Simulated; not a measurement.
C$_{2}$H$_{6}$BrNSi (`C=C(Br)N[SiH3]`), relaxed with RKS PBE-D4/def2-SVP from a rough embedded geometry. The force threshold is 0.03 eV/Å; the program also tests the step.

The species carries charge 0 and has multiplicity 1.

Start:

```xyz
11

C     1.141    0.130    1.383
C    -0.105   -0.165    1.131
Br   -1.190   -0.784    2.529
N    -0.702   -0.177   -0.101
Si   -0.316    0.172   -1.690
H     1.834    0.587    0.634
H     1.585    0.092    2.395
H    -1.635   -0.558   -0.015
H     0.696    1.252   -1.677
H    -1.546    0.530   -2.379
H     0.239   -1.080   -2.210
```

| step | energy (eV) | largest force (eV/Å) | largest move (Å) |
| --- | --- | --- | --- |
| 1 | -81552.2213 | 4.025 | 0.000 |
| 2 | -81552.5973 | 1.292 | 0.166 |
| 3 | -81552.6750 | 0.566 | 0.097 |
| 4 | -81552.7222 | 0.128 | 0.200 |
| 5 | -81552.7420 | 0.167 | 0.200 |
| 6 | -81552.7463 | 0.228 | 0.195 |
| 7 | -81552.7504 | 0.083 | 0.049 |
| 8 | -81552.7524 | 0.026 | 0.051 |
| 9 | -81552.7531 | 0.095 | 0.073 |
| 10 | -81552.7535 | 0.098 | 0.025 |
| 11 | -81552.7548 | 0.022 | 0.054 |
| 12 | -81552.7553 | 0.118 | 0.106 |
| 13 | -81552.7559 | 0.081 | 0.023 |
| 14 | -81552.7563 | 0.046 | 0.028 |
| 15 | -81552.7565 | 0.033 | 0.021 |
| 16 | -81552.7565 | 0.026 | 0.015 |

End:

```xyz
11

C     1.168    0.068    1.289
C    -0.148   -0.203    1.143
Br   -1.139   -0.934    2.625
N    -0.910   -0.063   -0.003
Si   -0.245    0.155   -1.627
H     1.726    0.553    0.471
H     1.704   -0.183    2.210
H    -1.920   -0.024    0.144
H     0.457    1.478   -1.797
H    -1.432    0.096   -2.543
H     0.739   -0.943   -1.912
```

It took 27 s on 4 threads of an Arm Neoverse V1 on a shared host, with 0.17 GiB of host memory at the peak.
